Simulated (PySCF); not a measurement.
Species: C₇H₁₀O.
SMILES: `C=CCC(=C)C(C)=O`

Level: wB97X-D/def2-SVPD in PySCF, non-relativistic, on one gas-phase PBE0-D3(BJ)/def2-SVP geometry that isn't relaxed in the solvent. The solvent is an IEF-PCM continuum (van der Waals radii × 1.2), and excitations are vertical TDDFT with non-equilibrium linear response and a frozen core. The model holds no explicit solvent molecules, cavitation or dispersion.

Gas-phase singlets (H = HOMO, L = LUMO):

```
state  E (eV)  λ (nm)      f  leading configurations
   S1   3.846     322  0.000                 H→L 88%
   S2   5.736     216  0.217    H-1→L 77%, H-2→L 20%
   S3   6.087     204  0.019    H-2→L 71%, H-1→L 18%
   S4   7.159     173  0.005    H→L+1 36%, H→L+6 32%
   S5   7.303     170  0.025    H-4→L 64%, H-3→L 13%
```

Task: Give the list for chloroform (ε = 4.711), n² = 2.09.

Result: 
```csv
state,E (eV),λ (nm),f,leading configurations,change by rank (eV)
S1,3.962,313,0.000,"H→L 65%, H-1→L 21%",+0.116
S2,5.541,224,0.276,"H-1→L 58%, H-2→L 33%",-0.195
S3,5.904,210,0.022,"H-2→L 55%, H→L 24%",-0.183
S4,7.182,173,0.043,H-4→L 74%,+0.023
S5,7.290,170,0.302,"H→L+1 59%, H-1→L+1 14%",-0.013
```

Task: How do the frontier levels move from gas to chloroform?

Result: 
```csv
orbital,gas (eV),solvent (eV),change (eV)
LUMO+2,2.30,2.46,+0.16
LUMO+1,1.82,1.99,+0.17
LUMO,0.12,0.12,0.00
HOMO,-9.21,-9.30,-0.09
HOMO-1,-9.57,-9.50,+0.07
HOMO-2,-9.87,-9.79,+0.08
HOMO-3,-12.07,-11.88,+0.19
```

The HOMO–LUMO gap goes from 9.34 to 9.42 eV. Rows go by rank; for HOMO-2, HOMO-1 and HOMO the atom shares or the degeneracy differ between the runs, so the row needn't follow one orbital.

The values belong to the conformer `[CH2:1]=[CH:2][CH2:3][C:4](=[CH2:5])[C:6]([CH3:7])=[O:8]`: C1–C2–C3–C4 -128°, C2–C3–C4–C5 -105°, C3–C4–C6–C7 11°.

Timing: of two timed runs behind this (TDDFT wB97X-D/def2-SVPD; inputs of 18 atoms), the shorter took 2.1 min of wall time and the longer 2.9 min, on one thread (processor not recorded).
